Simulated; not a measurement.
Geometry (Å), basis def2-TZVPD:
```xyz
3

N      0.00000     0.00000    -1.25789
C      0.00000     0.00000    -0.07149
O      0.00000     0.00000     1.15427
```

Output of a run of the program:

```
Functional definition: r2SCANh
integrals: 0.02 GiB planned
537 factors; their error is unknown
mean field: 0.30 GiB planned
mean field evaluation 1: about -4571.3446 eV, gradient 3.8e1 eV
mean field evaluation 2: about -4553.9539 eV, gradient 9.5e1 eV
mean field evaluation 4: about -4574.2104 eV, gradient 5.3e0 eV
mean field evaluation 8: about -4574.2638 eV, gradient 2.1e-1 eV
mean field evaluation 16: about -4574.2639 eV, gradient 1.9e-5 eV
mean field -4574.26385302 eV, -168.1010960510 hartree, gradient 1.9e-5 eV, S^2 0.000000; 0 other end points of the search recorded, 0 dependent functions left out
the calculation of the forces begins
reference -4574.26386487 eV, -168.1010964864 hartree; 11, 11 occupied and 103, 103 virtual orbitals, 537 factors
Total energy: -4574.26386487 eV, -168.1010964864 hartree
Atom 0 at    -0.000000    -0.000000    -1.257887 Å, force    -0.000000     0.000000     0.006162 eV/Å
Atom 1 at    -0.000000    -0.000000    -0.071489 Å, force     0.000000    -0.000000     0.322926 eV/Å
Atom 2 at     0.000000     0.000000     1.154268 Å, force    -0.000000    -0.000000    -0.329087 eV/Å
Dipole moment:    -0.000000     0.000000     0.346111 e Å
```

Q: Write an input that produces this run.

A: This is not unique; one that fits is 
Input:
```yaml
crystal:
  periodic: [false, false, false]
  atoms:
    - {symbol: N, position_ang: [-0.00000000, -0.00000000, -1.25788698]}
    - {symbol: C, position_ang: [-0.00000000, -0.00000000, -0.07148933]}
    - {symbol: O, position_ang: [0.00000000, 0.00000000, 1.15426811]}
basis:
  gaussian:
    orbitals: def2-TZVPD
hamiltonian:
  xc: {name: r2SCANh}
total_charge: -1
output: {forces: true}
```
